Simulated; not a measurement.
The numbers below are computed, except where a source is named.
Task: Rg I, 111 electrons, occupied as [Rn] 5f14 6d10 7s1 (a chosen configuration; the ground configuration is not known). Level of theory: scalar-relativistic Kohn-Sham, RPBE, spin-polarised, spherical densities, finite nucleus; open shells are filled with parallel spins first (spin-orbit coupling, left out, can overturn this in heavy ions); Fermi nuclear charge, rms radius 6.05 fm (estimated from 0.836 A^(1/3) + 0.57 fm) (a radial shooting solver on a logarithmic mesh with Libxc functionals). Some entries of the table are withheld. Estimate them.

orbital  occ.  eigenvalue (hartree)  <r^2> (bohr^2)
1s up       1             -6889.958       0.0001453
1s down     1             -6889.957       0.0001453
2s up       1             -1396.062        0.002114
2s down     1             -1396.062        0.002114
2p up       3             -1055.864        0.002181
2p down     3             -1055.864        0.002181
3s up       1             -372.9431         0.01374
3s down     1             -372.9429         0.01374
3p up       3             -282.0558         0.01639
3p down     3             -282.0555         0.01639
3d up       5             -225.7505         0.01399
3d down     5             -225.7503         0.01399
4s up       1             -105.7004         0.06143
4s down     1             -105.7001         0.06143
4p up       3             -76.28143         0.07743
4p down     3             -76.28101         0.07743
4d up       5             -54.85029         0.08354
4d down     5             -54.84985         0.08354
4f up       7             -34.79959         0.07576
4f down     7             -34.79918         0.07576
5s up       1             -26.92465          0.2381
5s down     1             -26.92420          0.2381
5p up       3             -17.17600          0.3188
5p down     3             -17.17543          0.3188
5d up       5              -9.41902          0.4112
5d down     5              -9.41813          0.4112
6s up       1              -4.61919           1.008
6s down     1              -4.61852           1.007
5f up       7              -2.31691          0.6212
5f down     7              -2.31592          0.6210
6p up       3              -2.05913             (1)
6p down     3              -2.05706             (2)
7s up       1              -0.31366           7.529
7s down     0              -0.28887           7.675
6d up       5              -0.23787             (3)
6d down     5              -0.22320             (4)

Result: 
(1) 6p up <r^2> (bohr^2): 1.615
(2) 6p down <r^2> (bohr^2): 1.609
(3) 6d up <r^2> (bohr^2): 4.139
(4) 6d down <r^2> (bohr^2): 4.078

Run time: the calculation behind this took 0.42 s (wall time) on one thread (processor not recorded).
